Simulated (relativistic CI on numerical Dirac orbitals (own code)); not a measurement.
Inner-shell lines of Hf LXVII

Method of calculation: Dirac-Coulomb-Breit CI, KLI orbitals optimised for each configuration, a model potential for QED, valence Slater integrals scaled by 0.85 (own radial code, finite nucleus).

Configurations in the expansion: 1s2 2s2 2p2, 1s 2s2 2p3, 1s 2s2 2p2 3p, 1s 2s 2p3 3p, 1s2 2s 2p3, 1s 2s 2p4. Levels of other configurations are missing.

The table holds the strongest lines. The upper levels have an inner-shell vacancy. Auger decay, open to those above the ionisation limit, is not computed, and radiative decays to configurations outside the model are missing too. Absolute energies can be off by a few tenths of a per cent, and at this charge the scaling can make term splittings too narrow, so close lines can change order. LS names give the leading component, which can be well under half, for lower levels too. Brackets number the levels in order of energy.

| E (eV) | Upper | Lower | A (s⁻¹) | gA (s⁻¹) |
| --- | --- | --- | --- | --- |
| 55154.0 | 1s 2s 2p4 5P_3 [24] | 1s2 2s 2p3 3D°_3 [9] | 6.54e+15 | 4.58e+16 |
| 55190.2 | 1s 2s 2p4 5P_3 [24] | 1s2 2s 2p3 5S°_2 [8] | 8.59e+15 | 6.01e+16 |
| 55205.9 | 1s 2s2 2p3 3P°_2 [16] | 1s2 2s2 2p2 3P_1 [2] | 8.00e+15 | 4.00e+16 |
| 55206.8 | 1s 2s 2p4 3D_3 [33] | 1s2 2s 2p3 3P°_2 [14] | 1.04e+16 | 7.31e+16 |
| 55218.8 | 1s 2s2 2p3 3D°_3 [19] | 1s2 2s2 2p2 3P_2 [6] | 1.07e+16 | 7.46e+16 |
| 55232.7 | 1s 2s2 2p3 1P°_1 [17] | 1s2 2s2 2p2 1D_2 [3] | 1.37e+16 | 4.10e+16 |
| 56482.3 | 1s 2s 2p4 3D_1 [27] | 1s2 2s 2p3 1P°_1 [5] | 2.50e+16 | 7.51e+16 |
| 56494.2 | 1s 2s2 2p3 1P°_1 [17] | 1s2 2s2 2p2 3P_0 [1] | 1.94e+16 | 5.81e+16 |
| 56495.2 | 1s 2s 2p4 3P_2 [25] | 1s2 2s 2p3 3P°_2 [4] | 2.31e+16 | 1.15e+17 |
| 56504.8 | 1s 2s 2p4 3D_3 [33] | 1s2 2s 2p3 3D°_3 [9] | 1.35e+16 | 9.47e+16 |
| 56527.5 | 1s 2s 2p4 5P_2 [32] | 1s2 2s 2p3 5S°_2 [8] | 1.23e+16 | 6.14e+16 |
| 56530.3 | 1s 2s 2p4 3D_1 [37] | 1s2 2s 2p3 1D°_2 [12] | 2.33e+16 | 6.99e+16 |
| 56538.6 | 1s 2s2 2p3 3S°_1 [20] | 1s2 2s2 2p2 3P_1 [2] | 2.42e+16 | 7.26e+16 |
| 56562.9 | 1s 2s2 2p3 1D°_2 [22] | 1s2 2s2 2p2 1D_2 [3] | 2.17e+16 | 1.08e+17 |
| 56574.8 | 1s 2s 2p4 3D_2 [35] | 1s2 2s 2p3 3D°_3 [9] | 1.73e+16 | 8.66e+16 |
| 56582.1 | 1s 2s2 2p3 3P°_2 [30] | 1s2 2s2 2p2 3P_2 [6] | 1.50e+16 | 7.51e+16 |
| 56587.5 | 1s 2s 2p4 3P_1 [34] | 1s2 2s 2p3 5S°_2 [8] | 2.18e+16 | 6.54e+16 |
| 56596.1 | 1s 2s 2p4 1D_2 [38] | 1s2 2s 2p3 1D°_2 [12] | 1.18e+16 | 5.91e+16 |
| 56599.4 | 1s 2s 2p4 3S_1 [40] | 1s2 2s 2p3 3P°_2 [14] | 2.44e+16 | 7.32e+16 |
| 56622.6 | 1s 2s2 2p3 1P°_1 [31] | 1s2 2s2 2p2 3P_2 [6] | 2.43e+16 | 7.28e+16 |

Run time: the calculation behind this took 0.26 s on one thread (processor not recorded).
